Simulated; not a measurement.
Reactions of CH4SeSi (`[SiH3]C=[Se]`).

Program: an electronic-structure code. Geometries: PBE0-D4/def2-TZVP. ΔE: electronic, gas phase. CBS: MP2 limit from def2 TZ/QZ plus the TZ coupled-cluster correction, frozen cores. DFT in def2-TZVPP. Elements past krypton have def2 core potentials. For Br, In, Se, Sn outer-core shells are correlated without core-valence functions, which leaves a few kJ/mol of doubt a bond. Scalar relativity is left out up to krypton. Each species was taken in one conformer, which may not be the lowest. Close contacts that the SMILES don't draw, and that count in the energies: S···Al 2.54 Å in `[AlH2][O]CS`; S···Al 2.50 Å in `[AlH2][O]CS[SiH3]`.

| reaction | CCSD(T)/CBS(def2) (kJ/mol) |
| --- | --- |
| `[SiH3]C=[Se]` + `CN[SiH2]Cl` → `CN([SiH3])[SiH2]Cl` + `C=[Se]` | -50 |
| `[SiH3]C=[Se]` + `[SiH3][SnH3]` → `[SiH3][SiH2][SnH3]` + `C=[Se]` | ? |
| `[SiH3]C=[Se]` + `[OH][InH][Br]` → `[SiH3][O][InH][Br]` + `C=[Se]` | -106 |
| `[SiH3]C=[Se]` + `[AlH2][O]CS` → `[AlH2][O]CS[SiH3]` + `C=[Se]` | -55 |
| `[SiH3]C=[Se]` + `[OH][Sn][OH]` → `[OH][Sn][O][SiH3]` + `C=[Se]` | -104 |

**Question.** Fill in the missing values. (Estimate.)

**Answer.** The calculation gave: `[SiH3]C=[Se]` + `[SiH3][SnH3]` → `[SiH3][SiH2][SnH3]` + `C=[Se]`: -8.3 kJ/mol.

Largest T1 diagnostic: 0.018, for `[OH][Sn][OH]`.

Wall-clock times of runs on species here (4 to 13 atoms): PBE0-D4/def2-TZVPP single point (12 runs), 0.55 to 4.9 s each; PBE0-D4/def2-TZVP vibrational analysis (11 runs), 11 s to 3.9 min each. They ran on 2 to 4 threads of various AMD EPYC, Arm Neoverse and Intel Xeon processors (where recorded). Some hosts were shared, and the program was a development build.
